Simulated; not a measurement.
C₈H₂₂N₂NiS₂⁺, that is Ni(tmeda)(SMe)2 with one electron fewer. Charge 1, multiplicity 2. Geometry PBE-D4/def2-SVP, that of the neutral singlet; atoms count from 1.

```xyz
35

Ni   -0.132   -0.280   -0.426
N    -0.649    1.527    0.382
C    -0.023    2.586   -0.435
C    -2.113    1.722    0.395
C    -0.121    1.510    1.765
C     1.234    0.830    1.789
N     1.135   -0.508    1.164
C     0.542   -1.502    2.080
C     2.470   -0.974    0.737
H    -0.248    3.597   -0.019
H    -0.428    2.508   -1.463
H     1.073    2.449   -0.476
H    -2.378    2.704    0.851
H    -2.589    0.908    0.975
H    -2.467    1.665   -0.654
H    -0.841    0.948    2.393
H    -0.059    2.539    2.190
H     1.630    0.765    2.830
H     1.968    1.421    1.205
H     1.180   -1.643    2.984
H     0.454   -2.461    1.532
H    -0.469   -1.184    2.397
H     3.152   -1.079    1.613
H     2.336   -1.946    0.221
H     2.903   -0.249    0.021
S     0.194   -2.343   -1.086
C     1.137   -2.252   -2.649
H     0.597   -1.600   -3.364
H     1.215   -3.278   -3.063
H     2.164   -1.858   -2.497
S    -1.242    0.134   -2.268
C    -2.684   -0.989   -2.270
H    -2.334   -2.034   -2.146
H    -3.202   -0.882   -3.245
H    -3.406   -0.747   -1.462
```

Single mean-field runs in def2-TZVP are fitted with def2-universal-jkfit. The charge 1 doublet is spin-contaminated (final ⟨S²⟩ up to 0.85, 0.75 for a pure state).

Estimate the Mulliken populations of the heavy atoms from the PBE0/def2-TZVP orbitals of the program.


```
atom  charge (e)  spin (α − β)  d electrons
 Ni1        0.10          0.05         8.76
  N2       -0.05          0.01            –
  C3       -0.30          0.00            –
  C4       -0.29          0.00            –
  C5       -0.24          0.00            –
  C6       -0.24          0.00            –
  N7       -0.06          0.00            –
  C8       -0.30          0.00            –
  C9       -0.29          0.00            –
 S26       -0.14          0.46            –
 C27       -0.35         -0.02            –
 S31       -0.14          0.45            –
 C32       -0.35         -0.02            –
```
Mulliken values and Mayer orders depend strongly on the basis.

Where does the spin sit?

Summed by element: Ni 0.05, N 0.01, C -0.02, H 0.05, S 0.91, of 1 unpaired in all. Largest on single atoms: S26 0.46, S31 0.45, Ni1 0.05.

And the Mayer bond orders between bonded heavy atoms (over 0.3)?

Ni1–N2 0.55 (2.05 Å); Ni1–N7 0.54 (2.05 Å); Ni1–S26 0.89 (2.19 Å); Ni1–S31 0.89 (2.19 Å); N2–C3 0.91 (1.48 Å); N2–C4 0.93 (1.48 Å); N2–C5 0.94 (1.48 Å); C5–C6 1.00 (1.52 Å); C6–N7 0.94 (1.48 Å); N7–C8 0.91 (1.48 Å); N7–C9 0.93 (1.48 Å); S26–C27 0.99 (1.83 Å); S31–C32 0.99 (1.83 Å). Values over 0.3 also appear between atoms too far apart for a bond (S26–S31 0.39 at 3.10 Å); they arise where an orbital or an unpaired electron spreads over both atoms.
